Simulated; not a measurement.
Computed with an electronic-structure code on PBE0-D4/def2-TZVP structures; ΔE is electronic, products minus reactants. CCSD(T)/CBS adds triple-zeta CCSD(T) − MP2 to the extrapolated MP2 energy (def2 sets, frozen cores). This one scheme is used for every species. Functionals use def2-TZVPP. One conformer a species, not always the lowest.

`N#C[SiH2]P` + H₂S → `PS` + `N#C[SiH3]`  (cleavage of the P–Si bond)

```
     species  ωB97M-V energy (Eh)
`N#C[SiH2]P`           -726.07786
         H₂S           -399.37365
        `PS`           -741.32142
 `N#C[SiH3]`           -384.12430
```

**Question.** Work out ΔE.

**Answer.** ΔE = (-741.32142) + (-384.12430) − (-726.07786) − (-399.37365) = 0.00579 Eh = +3.6 kcal/mol. CCSD(T)/CBS gives +4.1 kcal/mol.

**Question.** What do rigid-rotor, harmonic-oscillator terms from PBE0-D4/def2-TZVP frequencies (298.15 K, 1 bar) make of the CCSD(T)/CBS value? (An estimate is asked.)

**Answer.** The calculation gave: ΔZPE = +1.0 kcal/mol, ΔH = +4.5 kcal/mol, ΔS = -2 J/(mol·K), ΔG = +4.6 kcal/mol.

Largest T1 diagnostic among the species: 0.014.

At CCSD(T), def2-SVP lies +2.2 kcal/mol from the extrapolated value and def2-TZVPP +0.6 kcal/mol. In def2-TZVPP, CCSD(T) changes the Hartree–Fock value by +3.2 kcal/mol (the triples alone add +0.3 kcal/mol) and MP2 changes it by +2.7 kcal/mol. The D4 term adds +0.8 kcal/mol with B3LYP and +0.5 kcal/mol with PBE0; it sums over pairs of atoms, weighted by their polarisabilities, and B3LYP, whose exchange is more repulsive, gets the larger term.

B3LYP here is the variant with VWN-RPA as its local correlation; programs differ in this.

Wall-clock times of runs on species here (3 to 8 atoms): CCSD(T)/def2-SVP single point (4 runs), 0.15 to 2.4 s each; B97M-V/def2-TZVPP single point (4 runs), 0.55 to 11 s each; CCSD(T)/def2-TZVPP single point (4 runs), 0.3 to 66 s each; PBE0-D4/def2-TZVP vibrational analysis (4 runs), 2.9 s to 1.8 min each. They ran on 2 to 4 threads of Arm Neoverse V1 or Arm Neoverse V2 (where recorded). Some hosts were shared with other jobs. The program was a development build.
